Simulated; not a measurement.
All-electron atom: the mercury ion Hg4+ in [Kr] 4d10 4f14 5s1.5 5p6 5d8 6s0.5 (fractional occupations, a model configuration).

Calculated with a radial shooting solver on a logarithmic mesh with Libxc functionals: non-relativistic Kohn-Sham, LDA (Slater exchange, Perdew-Zunger correlation), spin-polarised, spherical densities, point nucleus; open shells are filled with parallel spins first (spin-orbit coupling, left out, can overturn this in heavy ions); relativity is left out, which matters for an element this heavy.

Energy parts (hartree):
total: -18398.2560
kinetic: 18392.2814
electron-nucleus: -43673.3702
Hartree: 7221.2283
exchange-correlation: -338.3955

Orbitals (lengths in bohr, moments of r in powers of bohr; r(max) is where P^2 peaks):
| orbital | occ. | eigenvalue (hartree) | <1/r> | r(max) | <r> |
|---|---|---|---|---|---|
| 1s up | 1 | -2757.056 | 79.41 | 0.01257 | 0.01893 |
| 1s down | 1 | -2757.052 | 79.41 | 0.01257 | 0.01893 |
| 2s up | 1 | -463.3063 | 18.70 | 0.06828 | 0.07970 |
| 2s down | 1 | -463.2962 | 18.70 | 0.06828 | 0.07970 |
| 2p up | 3 | -445.8769 | 18.74 | 0.05292 | 0.06732 |
| 2p down | 3 | -445.8682 | 18.74 | 0.05292 | 0.06731 |
| 3s up | 1 | -110.6146 | 7.253 | 0.1865 | 0.2010 |
| 3s down | 1 | -110.6078 | 7.253 | 0.1865 | 0.2010 |
| 3p up | 3 | -102.3452 | 7.212 | 0.1752 | 0.1913 |
| 3p down | 3 | -102.3385 | 7.212 | 0.1752 | 0.1913 |
| 3d up | 5 | -86.86471 | 7.147 | 0.1375 | 0.1669 |
| 3d down | 5 | -86.85666 | 7.147 | 0.1375 | 0.1669 |
| 4s up | 1 | -25.23430 | 3.179 | 0.4150 | 0.4416 |
| 4s down | 1 | -25.22238 | 3.180 | 0.4150 | 0.4415 |
| 4p up | 3 | -21.64762 | 3.094 | 0.4138 | 0.4451 |
| 4p down | 3 | -21.63505 | 3.094 | 0.4139 | 0.4450 |
| 4d up | 5 | -15.03078 | 2.915 | 0.4057 | 0.4516 |
| 4d down | 5 | -15.01647 | 2.916 | 0.4057 | 0.4514 |
| 4f up | 7 | -6.12004 | 2.582 | 0.3606 | 0.4709 |
| 4f down | 7 | -6.10271 | 2.585 | 0.3605 | 0.4700 |
| 5s up | 1 | -5.38098 | 1.349 | 0.9100 | 0.9874 |
| 5s down | 0.5 | -5.31554 | 1.350 | 0.9089 | 0.9866 |
| 5p up | 3 | -4.19738 | 1.245 | 0.9595 | 1.060 |
| 5p down | 3 | -4.13069 | 1.246 | 0.9584 | 1.060 |
| 5d up | 5 | -2.28630 | 0.9958 | 1.115 | 1.304 |
| 5d down | 3 | -2.22074 | 0.9936 | 1.115 | 1.308 |
| 6s up | 0.5 | -1.58291 | 0.5644 | 2.093 | 2.260 |
| 6s down | 0 | -1.53939 | 0.5594 | 2.102 | 2.279 |

The highest occupied level is 6s up at -43.073 eV. The electron density at the nucleus is 3.67e+05 e/bohr^3. The spin density at the nucleus is 120.8 e/bohr^3 (1s 0.2, 2s -0.1, 3s -0.1, 4s -0.1, 5s 102.3, 6s 18.6). Virial ratio -V/T = 2.00032. Summed over all electrons, <r^2> = 36.25 bohr^2, which gives a Langevin (diamagnetic) susceptibility term of -28.7 x 10^-6 cm^3/mol. The density falls to 0.001 e/bohr^3 at r = 3.27 bohr.

The run behind this took 0.23 s on one thread (processor not recorded).
